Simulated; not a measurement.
Cn XI, configuration [Hg] 5f14 6p5 6d3 (not the ground configuration).

Calculated with a radial shooting solver on a logarithmic mesh with Libxc functionals: scalar-relativistic Kohn-Sham, BLYP, spin-polarised, spherical densities, finite nucleus; open shells are filled with parallel spins first (spin-orbit coupling, left out, can overturn this in heavy ions); Fermi nuclear charge, rms radius 6.07 fm (estimated from 0.836 A^(1/3) + 0.57 fm).

Energy parts (eV):
part                       energy
total                 -1275759.81
kinetic                1688382.14
electron-nucleus      -3384161.64
Hartree                 438483.18
exchange-correlation    -18463.48

Orbitals (lengths in bohr, moments of r in powers of bohr; <r^-3> diverges for s and p1/2; r(max) is where P^2 peaks):
| orbital | occ. | eigenvalue (eV) | <r^2> | <r^-3> | r(max) |
|---|---|---|---|---|---|
| 1s up | 1 | -192319.0 | 0.0001406 | - | 0.005270 |
| 1s down | 1 | -192318.9 | 0.0001406 | - | 0.005270 |
| 2s up | 1 | -39270.77 | 0.002044 | - | 0.03430 |
| 2s down | 1 | -39270.53 | 0.002044 | - | 0.03430 |
| 2p up | 3 | -29549.15 | 0.002130 | 116200 | 0.03184 |
| 2p down | 3 | -29548.90 | 0.002130 | 116200 | 0.03184 |
| 3s up | 1 | -10632.20 | 0.01331 | - | 0.09934 |
| 3s down | 1 | -10632.06 | 0.01331 | - | 0.09934 |
| 3p up | 3 | -8038.711 | 0.01600 | 30570 | 0.1079 |
| 3p down | 3 | -8038.570 | 0.01600 | 30570 | 0.1079 |
| 3d up | 5 | -6462.363 | 0.01368 | 2682 | 0.08949 |
| 3d down | 5 | -6462.165 | 0.01368 | 2682 | 0.08949 |
| 4s up | 1 | -3141.361 | 0.05947 | - | 0.2203 |
| 4s down | 1 | -3141.107 | 0.05947 | - | 0.2203 |
| 4p up | 3 | -2302.187 | 0.07540 | 8875 | 0.2467 |
| 4p down | 3 | -2301.953 | 0.07540 | 8874 | 0.2467 |
| 4d up | 5 | -1702.495 | 0.08137 | 734.3 | 0.2495 |
| 4d down | 5 | -1702.227 | 0.08136 | 734.3 | 0.2495 |
| 4f up | 7 | -1145.632 | 0.07356 | 172.3 | 0.2102 |
| 4f down | 7 | -1145.376 | 0.07355 | 172.3 | 0.2102 |
| 5s up | 1 | -924.4814 | 0.2292 | - | 0.4389 |
| 5s down | 1 | -923.9174 | 0.2292 | - | 0.4389 |
| 5p up | 3 | -644.9418 | 0.3080 | 2540 | 0.5030 |
| 5p down | 3 | -644.4352 | 0.3079 | 2539 | 0.5031 |
| 5d up | 5 | -426.4902 | 0.3948 | 185.8 | 0.5531 |
| 5d down | 5 | -425.9255 | 0.3939 | 186.0 | 0.5532 |
| 5f up | 7 | -226.2951 | 0.5647 | 32.10 | 0.6106 |
| 5f down | 7 | -225.2962 | 0.5583 | 32.38 | 0.6100 |
| 6s up | 1 | -287.6466 | 0.9232 | - | 0.8672 |
| 6s down | 1 | -285.4448 | 0.9145 | - | 0.8642 |
| 6p up | 3 | -208.7957 | 1.348 | 570.7 | 1.039 |
| 6p down | 2 | -205.4966 | 1.341 | 580.7 | 1.034 |
| 6d up | 3 | -145.0016 | 2.026 | 35.08 | 1.256 |
| 6d down | 0 | -141.4549 | 2.053 | 34.83 | 1.255 |

The highest occupied level is 6d up at -145.00 eV. The density falls to 0.001 e/bohr^3 at r = 2.63 bohr.

Cost: the run behind this needed 0.46 s of wall time on one thread (processor not recorded).
